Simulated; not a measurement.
The numbers below are computed, except where a source is named.
All-electron atom: La in [Xe] 6s2 6p1 (not the ground configuration). Code: a radial shooting solver on a logarithmic mesh with Libxc functionals. Model: Dirac Kohn-Sham, XLYP, spin-unpolarised, spherical densities, point nucleus; open shells are shared between the two j in proportion to 2j + 1.

Spin-orbit splittings of the eigenvalues, e(l+1/2) - e(l-1/2), with zeta = 2 splitting/(2l+1) and mean radii in bohr:

shell,occ.,splitting (eV),zeta (eV),<r> j=l-1/2,<r> j=l+1/2
2p,6,413.4,275.6,0.08989,0.09600
3p,6,80.55,53.70,0.2747,0.2867
3d,10,17.23,6.893,0.2577,0.2615
4p,6,17.16,11.44,0.6746,0.7017
4d,10,2.978,1.191,0.7622,0.7719
5p,6,2.581,1.721,1.734,1.812
6p,1,0.2280,0.1520,5.322,5.598

The calculation behind this needed 0.15 s of wall time on one thread (processor not recorded).
